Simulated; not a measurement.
Values are calculated unless marked as measured or tabulated.
Tm V, configuration [Xe] 4f11. Level of theory: scalar-relativistic Kohn-Sham, LDA (Slater exchange, Perdew-Wang correlation), spin-unpolarised, spherical densities, finite nucleus; Fermi nuclear charge, rms radius 5.2256 fm (a radial shooting solver on a logarithmic mesh with Libxc functionals).

Normalised radial functions P(r) = r R(r), r in bohr:

```
   r/bohr * 4p, o 4d, + 4f (the largest magnitude, 1.6, reaches the edge; | marks zero, & curves that meet)
  0.00276                             &
 0.003187                             &
  0.00371                             &*
 0.004285                             &*
 0.004988                             &*
 0.005807                             &*
 0.006707                             &*
 0.007808                             & *
 0.009017                             & *
   0.0105                             &  *
  0.01212                             &  *
  0.01411                             &   *
   0.0163                             &    *
  0.01898                             +o    *
  0.02191                             +o     *
  0.02551                             +o      *
  0.02946                             + o      *
   0.0343                             + o       *
  0.03993                             +  o       *
  0.04611                             +   o      *
  0.05368                             +     o   *
    0.062                             |+     o*
  0.07218                             |+   *   o
  0.08336                             |&         o
  0.09704                          *  | +          o
   0.1121                     *       |  +          o
   0.1305                *            |   +         o
   0.1507              *              |    +        o
   0.1754              *              |      +   o
   0.2042                 *           |      o +
   0.2358                       *     |o          +
   0.2745                       o     |  *          +
   0.3171                o            |           *    +
   0.3691          o                  |                  +*
   0.4263      o                      |                   +     *
   0.4963    o                        |                   +      *
   0.5731     o                       |                   +    *
   0.6672        o                    |                 + *
   0.7706             o               |              *+
   0.8971                 o           |        *    +
    1.036                     o       |    *      +
    1.206                         o   | *      +
    1.404                           o |*     +
    1.622                            o*    +
    1.888                             &  +
     2.18                             & +
    2.538                             &+
    2.931                             &+
    3.412                             &
    3.941                             &
    4.588                             &
    5.298                             &
    6.168                             &
    7.123                             &
    8.293                             &
```

4p: eigenvalue -381.92 eV, 2 radial nodes at r = 0.0871, 0.262 bohr, <r> = 0.527 bohr, 90 % of the charge inside 0.767 bohr. 4d: eigenvalue -227.23 eV, 1 radial node at r = 0.240 bohr, <r> = 0.568 bohr, 90 % of the charge inside 0.853 bohr. 4f: eigenvalue -57.082 eV, 0 radial nodes, <r> = 0.711 bohr, 90 % of the charge inside 1.20 bohr.

The run behind this took 0.19 s of wall time on one thread (processor not recorded).
